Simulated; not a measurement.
Reactions of `CC1=NC1C`.

Program: an electronic-structure code. Geometries: PBE0-D4/def2-TZVP. ΔE: electronic, gas phase. CCSD(T)/CBS adds triple-zeta CCSD(T) − MP2 to the extrapolated MP2 energy (def2 sets, frozen cores). DFT in def2-TZVPP. def2 core potentials past Kr. For Cd, Se, Te outer-core shells are correlated without core-valence functions, which leaves a few kJ/mol of doubt a bond. Scalar relativity is left out up to krypton. Each species was taken in one conformer, which may not be the lowest.

| reaction | PBE0-D4 (kcal/mol) | HF/CBS(def2) (kcal/mol) | B2PLYP (kcal/mol) |
| --- | --- | --- | --- |
| `CC1=NC1C` + `NC=[Se]` → `CNC=[Se]` + `CC1C=N1` | 12.7 | 13.0 | 12.2 |
| `CC1=NC1C` + `[OH][Cd][Cl]` → `C[O][Cd][Cl]` + `CC1=NC1` | 18.1 | 15.6 | 17.3 |
| `CC1=NC1C` + `CB[TeH]` → `CB[Te]C` + `CC1C=N1` | 8.0 | 9.6 | 7.2 |
| `CC1=NC1C` + `NCF` → `CNCF` + `CC1=NC1` | 10.2 | 9.1 | 9.8 |

Q: Give the CCSD(T)/CBS values in the same order. (An estimate is asked.)

A: The calculation gave: 11.1, 19.3, 5.3, 10.2 kcal/mol.

Largest T1 diagnostic: 0.017, for `NC=[Se]`.

Wall times of runs on species here (4 to 12 atoms): PBE0-D4/def2-TZVPP single point (11 runs), 1.1 to 3.5 s each; PBE0-D4/def2-TZVP vibrational analysis (8 runs), 23 s to 1.8 min each. They ran on 2 to 4 threads of various AMD EPYC, Arm Neoverse and Intel Xeon processors (where recorded). Some hosts were shared, and the program was a development build.
